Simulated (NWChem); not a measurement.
|  | SMILES | formula | geometry optimised at |
|---|---|---|---|
| A | [AlH]([OH])[OH] | AlH3O2 | PBE0/def2-SVP |
| B | F[SiH2]F | SiH2F2 | PBE-D3(BJ)/def2-SVP |
| C | [SH][HfH2][SH] | HfH4S2 | PBE0/def2-SVP |
| D | [NH2][Ge][NH2] | GeN2H4, singlet | B3LYP/6-31G* (spherical d) |

Task: Rank by lowest singlet excitation energy, lowest first, as NWChem gives it at PBE/def2-SVP, TDA; def2 core potentials past Kr. Flexible species stand in one conformer each, which need not be the lowest.

Result: C (3.86 eV), D (5.41 eV), A (6.47 eV), B (8.27 eV)
